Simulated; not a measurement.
C₁₈H₂₈N, a doped nanocrystal cut from the lattice of diamond (N on an inner site), relaxed as a doublet with UKS PBE-D4/def2-SVP, starting from the PBE-D4/def2-SVP geometry of the charge +1 singlet. Force threshold 0.03 eV/Å.

Single mean-field runs in def2-SVP are fitted with def2-universal-jkfit. The relaxation made no stability test and no search for a lower SCF solution.

Start:

```xyz
47

C    -0.3870   -1.4175    0.5113
C     0.0790   -0.4027   -2.9742
C     0.8738   -1.0703    2.6626
C     1.3223   -0.0412   -0.8154
C    -1.5680   -0.4591    2.5176
C    -1.0854    0.5619   -0.9614
C     0.1465    0.8918    1.2632
C     0.6184    1.9369   -2.2041
C     0.7134   -1.9726    1.4272
C    -1.7137   -1.3643    1.2826
C    -0.4594   -1.0130    3.4350
C     1.1691   -0.9547   -2.0402
C    -1.2411   -0.3505   -2.1867
N    -0.0010   -0.0013   -0.0006
C     0.4633    1.0184   -3.4327
C     1.2482    0.3414    2.1803
C     1.7075    1.3718   -1.2765
C    -1.1799    0.9488    2.0349
C    -0.7063    1.9764   -1.4233
H    -0.4923   -2.0500   -0.3845
H    -0.0346   -1.0689   -3.8528
H     1.6764   -1.4683    3.3155
H     2.0904   -0.4429   -0.1354
H    -2.5304   -0.4152    3.0659
H    -2.0236    0.5878   -0.3845
H     0.4192    1.8957    0.9006
H     0.8944    2.9613   -2.5254
H     0.3966   -2.9923    1.7271
H     1.6736   -2.1049    0.8899
H    -1.9500   -2.4047    1.5859
H    -2.5562   -1.0432    0.6382
H    -0.7344   -2.0254    3.7973
H    -0.3519   -0.3712    4.3342
H     0.9656   -2.0050   -1.7511
H     2.1527   -0.9713   -2.5524
H    -1.5898   -1.3648   -1.9075
H    -2.0512    0.0831   -2.8080
H     1.4109    0.9899   -4.0099
H    -0.3132    1.4222   -4.1154
H     2.2419    0.3562    1.6897
H     1.3290    1.0390    3.0387
H     2.6719    1.2809   -1.8168
H     1.9079    2.0468   -0.4207
H    -1.9885    1.4126    1.4356
H    -1.0202    1.6280    2.8971
H    -1.5314    2.3334   -2.0729
H    -0.6625    2.6913   -0.5777
```

(1) Estimate the energy that the relaxation releases and the steps that it takes.

(2) Does the start keep its bonding and symmetry?

(3) Predict the relaxed structure.

Answers

(1) 1.1 kcal/mol, in 3 steps; 11 s on 2 threads of AMD EPYC 7R13 on a shared host and a share (18 GiB) of an NVIDIA H100 80GB HBM3. No frequencies were taken in this run, so the end may be a saddle point.

(2) By distances, no bond broke or formed. The bond that changes most is C1–H20, from 1.10 to 1.12 Å (atoms count from 1). Point group D2d at the start, D2d at the end, both within 0.05 Å.

(3) 
| atom | x (Å) | y (Å) | z (Å) |
| --- | --- | --- | --- |
| C1 | -0.384 | -1.408 | 0.521 |
| C2 | 0.080 | -0.400 | -2.979 |
| C3 | 0.870 | -1.073 | 2.671 |
| C4 | 1.313 | -0.035 | -0.823 |
| C5 | -1.567 | -0.463 | 2.524 |
| C6 | -1.073 | 0.563 | -0.967 |
| C7 | 0.144 | 0.879 | 1.268 |
| C8 | 0.619 | 1.936 | -2.216 |
| C9 | 0.713 | -1.964 | 1.431 |
| C10 | -1.708 | -1.357 | 1.286 |
| C11 | -0.462 | -1.017 | 3.443 |
| C12 | 1.162 | -0.948 | -2.040 |
| C13 | -1.232 | -0.348 | -2.185 |
| N14 | 0.000 | 0.000 | 0.000 |
| C15 | 0.463 | 1.018 | -3.442 |
| C16 | 1.243 | 0.332 | 2.181 |
| C17 | 1.698 | 1.373 | -1.282 |
| C18 | -1.179 | 0.939 | 2.035 |
| C19 | -0.697 | 1.973 | -1.426 |
| H20 | -0.493 | -2.060 | -0.382 |
| H21 | -0.037 | -1.077 | -3.860 |
| H22 | 1.681 | -1.474 | 3.326 |
| H23 | 2.102 | -0.440 | -0.141 |
| H24 | -2.540 | -0.417 | 3.072 |
| H25 | -2.031 | 0.596 | -0.390 |
| H26 | 0.421 | 1.903 | 0.912 |
| H27 | 0.897 | 2.969 | -2.537 |
| H28 | 0.400 | -2.995 | 1.719 |
| H29 | 1.684 | -2.070 | 0.893 |
| H30 | -1.951 | -2.406 | 1.577 |
| H31 | -2.548 | -1.009 | 0.638 |
| H32 | -0.739 | -2.036 | 3.800 |
| H33 | -0.354 | -0.370 | 4.344 |
| H34 | 0.936 | -2.000 | -1.744 |
| H35 | 2.155 | -0.973 | -2.548 |
| H36 | -1.561 | -1.374 | -1.895 |
| H37 | -2.055 | 0.082 | -2.802 |
| H38 | 1.416 | 0.987 | -4.019 |
| H39 | -0.321 | 1.422 | -4.124 |
| H40 | 2.237 | 0.326 | 1.675 |
| H41 | 1.332 | 1.042 | 3.036 |
| H42 | 2.675 | 1.282 | -1.811 |
| H43 | 1.873 | 2.057 | -0.418 |
| H44 | -1.995 | 1.385 | 1.420 |
| H45 | -1.020 | 1.631 | 2.895 |
| H46 | -1.535 | 2.336 | -2.066 |
| H47 | -0.626 | 2.683 | -0.569 |
Bond lengths: 20 × C–C 1.53 to 1.54 Å; 4 × C–N 1.55 Å; 28 × C–H 1.11 to 1.12 Å.
